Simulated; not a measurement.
Compare A (`B[SiH](F)CC`) with its isomer B (`BC(F)C[SiH3]`).

Computed with an electronic-structure code on PBE0-D4/def2-TZVP structures; ΔE is electronic, products minus reactants. CCSD(T)/CBS is the MP2 limit (def2-TZVPP, def2-QZVPP) plus CCSD(T) − MP2 in def2-TZVPP, frozen cores. Functionals use def2-TZVPP. B3LYP here is the variant with VWN-RPA as its local correlation; programs differ in this. Each species was taken in one conformer, which may not be the lowest.

A:

Z-matrix (Å, degrees):
```
Si
F 1 1.613
C 1 1.872 2 107.9
B 1 2.004 2 112.1 3 -124.5
H 1 1.495 2 106.0 3 117.0
C 3 1.527 1 113.4 2 55.2
H 3 1.096 1 108.8 2 -68.1
H 3 1.096 1 107.2 2 177.7
H 4 1.198 1 118.9 2 -179.5
H 4 1.195 1 123.9 2 0.3
H 6 1.093 3 111.3 1 60.3
H 6 1.093 3 111.4 1 -179.6
H 6 1.092 3 111.3 1 -59.5
```

B:

```xyz
13

B     0.221    1.574    1.378
C     0.854    0.545    0.420
F     1.382   -0.592    1.034
C    -0.451    0.178   -0.316
Si   -0.370   -1.561   -1.056
H    -0.139    1.224    2.461
H    -0.028    2.667    0.965
H     1.594    0.893   -0.303
H    -1.327    0.204    0.352
H    -0.638    0.895   -1.118
H     0.879   -1.703   -1.846
H    -1.538   -1.718   -1.964
H    -0.438   -2.606   -0.008
```

Problem. Which is lower in electronic energy at CCSD(T)/CBS, and by how much? (Best estimate.)

Solution. The program gave: A, by 193.6 kJ/mol.

Problem. Give E(B) − E(A) in kJ/mol with CCSD(T)/def2-TZVPP, PBE-D4, r2SCAN-D4, B3LYP-D4, B3LYP, MP2/def2-TZVPP, HF/def2-TZVPP. (Estimate.)

Solution. The calculation gave: CCSD(T)/def2-TZVPP 188.9, PBE-D4 177.3, r2SCAN-D4 184.5, B3LYP-D4 185.6, B3LYP 187.5, MP2/def2-TZVPP 193.0, HF/def2-TZVPP 199.5. None reverses the order clearly.

Largest T1 diagnostic: 0.012.

From PBE to PBE0 (25 % exact exchange), in def2-TZVPP and without D4, E(B) − E(A) moves by +6.3 kJ/mol. In def2-TZVPP, CCSD(T) changes the Hartree–Fock value by −10.6 kJ/mol (the triples alone add −3.7 kJ/mol) and MP2 changes it by −6.5 kJ/mol.

Wall times of runs on species here (13 atoms): PBE-D4/def2-TZVPP single point (2 runs), 2.5 to 4.8 s each; PBE0-D4/def2-TZVPP single point (2 runs), 2.7 to 6.5 s each; B3LYP-D4/def2-TZVPP single point (2 runs), 4.4 to 10 s each; MP2/def2-QZVPP single point (2 runs), 23 to 49 s each; CCSD(T)/def2-TZVPP single point (2 runs), 3.1 to 6.1 min each; PBE0-D4/def2-TZVP vibrational analysis, 5.4 min. They ran on 4 threads of Arm Neoverse V2 (where recorded). Some hosts were shared, so the times are rough. The program was a development build.
